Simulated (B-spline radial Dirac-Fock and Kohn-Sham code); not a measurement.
The free tennessine atom: differential elastic cross section for electrons at 540 eV

The computed values come from a B-spline atomic structure program: relativistic (Dirac) partial waves in the static field of the Dirac-Fock atom with Furness-McCarthy exchange, without polarisation or absorption potentials.

The run's input, task.json:

```json
{"items": [{
  "Z": 117,
  "q": 0,
  "cfg": [[1, 0, 2], [2, 0, 2], [2, 1, 6], [3, 0, 2], [3, 1, 6], [3, 2, 10], [4, 0, 2], [4, 1, 6], [4, 2, 10], [4, 3, 14], [5, 0, 2], [5, 1, 6], [5, 2, 10], [5, 3, 14], [6, 0, 2], [6, 1, 6], [6, 2, 10], [7, 0, 2], [7, 1, 5]],
  "A": 294,
  "rrms": 6.1289,
  "do": "elastic",
  "energies": [[540.0, 0]],
  "theta": [0, 10, 20, 30, 40, 50, 60, 70, 80, 90, 100, 110, 120, 130, 140, 150, 160, 170, 180]
}]}
```

Run with: `python xray2_run.py task.json out`

```
θ (°)  dσ/dΩ (a₀²/sr)  Sherman function
    0             216             0.000
   10            41.3            -0.003
   20            2.41            -0.087
   30            2.06             0.082
   40            1.53             0.188
   50           0.105             0.623
   60           0.395            -0.299
   70           0.899            -0.107
   80           0.395            -0.037
   90          0.0162            -0.565
  100           0.248            -0.205
  110           0.269            -0.227
  120          0.0373            -0.718
  130           0.144             0.104
  140           0.300             0.105
  150          0.0775             0.216
  160           0.127            -0.071
  170           0.908            -0.019
  180            1.44             0.000
```

Question: What integrated cross sections go with this distribution?

Answer: The total elastic cross section is 18.4 a₀², the first transport cross section 3.64 a₀² and the second, weighted with (3/2) sin²θ, 5.03 a₀². The mean deflection is ⟨1 − cos θ⟩ = 0.198, and 6.6 % of the collisions scatter beyond 90°.

On this grid of angles the cross section has minima near 50°, 90°, 120°, 150°, from interference among the few low partial waves with large phase shifts.
